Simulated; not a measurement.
Results of a calculation; reference values are marked as such.
All-electron atom: a nucleus of charge 94.75 with 94 electrons in [Rn] 5f7 7s1. Level of theory: Dirac Kohn-Sham, PBE, spin-unpolarised, spherical densities, finite nucleus; open shells fill j = l - 1/2 first; Fermi nuclear charge, rms radius 5.9048 fm (a radial shooting solver on a logarithmic mesh with Libxc functionals).

Radial electron density D(r) = 4 pi r^2 rho(r):

r (bohr)   D(r) (e/bohr)
0.0008567          22.05
0.001005           27.09
0.00118            33.11
0.001385           40.20
0.001625           48.47
0.001907           57.96
0.002238           68.65
0.002626           80.41
0.003081           92.98
0.003616           105.9
0.004243           118.6
0.00498            130.3
0.005844           139.9
0.006803           146.3
0.007984           149.4
0.009369           148.5
0.01099            144.2
0.0129             138.0
0.01514            132.4
0.01777            130.6
0.02085            135.1
0.02447            146.5
0.02871            162.5
0.0337             177.4
0.03954            184.7
0.0464             180.2
0.05446            166.4
0.0639             152.8
0.07499            150.5
0.088              162.2
0.1033             177.4
0.1212             178.4
0.1422             157.6
0.1669             128.2
0.1959             113.3
0.2298             120.5
0.2697             131.6
0.3165             123.7
0.3714             94.92
0.4359             64.44
0.5115             47.97
0.6003             43.53
0.7044             40.25
0.8266             33.06
0.9701             24.59
1.129              18.39
1.325              14.02
1.555              10.54
1.825              7.261
2.142              4.443
2.513              2.460
2.949              1.316
3.461             0.7335
4.062             0.4288
4.767             0.2406
5.594             0.1174
6.564            0.04635
7.703            0.01393
9.04            0.003008
10.61          0.0004454

D(r) has 4 maxima, at r = 0.00838, 0.0405, 0.113, 0.278 bohr, and minima at 0.0173, 0.0709, 0.199 bohr, inside which lie 2.09, 10.84, 30.16 electrons.

Timing: the calculation behind this took 0.27 s of wall time on one thread (processor not recorded).
